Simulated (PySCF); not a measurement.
Level of theory: PBE0-D4/def2-TZVP // PBE0-D4/def2-SVP in PySCF. All species are isolated molecules in the gas phase. One relaxed conformer stands for a flexible species; it need not be the lowest. Excitations are Tamm–Dancoff values on a coarser integration grid. The basis has no diffuse functions, so Rydberg states are missing or too high.

Reference species: [In(H)3(N(CH3)3)] (neutral, multiplicity 1).

The S1 excitation (TDA) is 6.03 eV and the S1–T1 gap (TDA) is 0.44 eV. The T1 excitation (TDA) is 5.59 eV and the S1 oscillator strength is 0.004.

After one change: the S1 excitation (TDA) falls by 0.47 eV; the S1–T1 gap (TDA) decreases by 0.09 eV; the T1 excitation (TDA) decreases by 0.38 eV; the S1 oscillator strength hardly moves.

Question: Name the change that produced these shifts. The new species is one of these.
A. [In(H)3(CH3OH)]
B. [In(H)3(S(CH3)2)]
C. [In(H)3(pyridine)]

Answer: A, [In(H)3(CH3OH)]
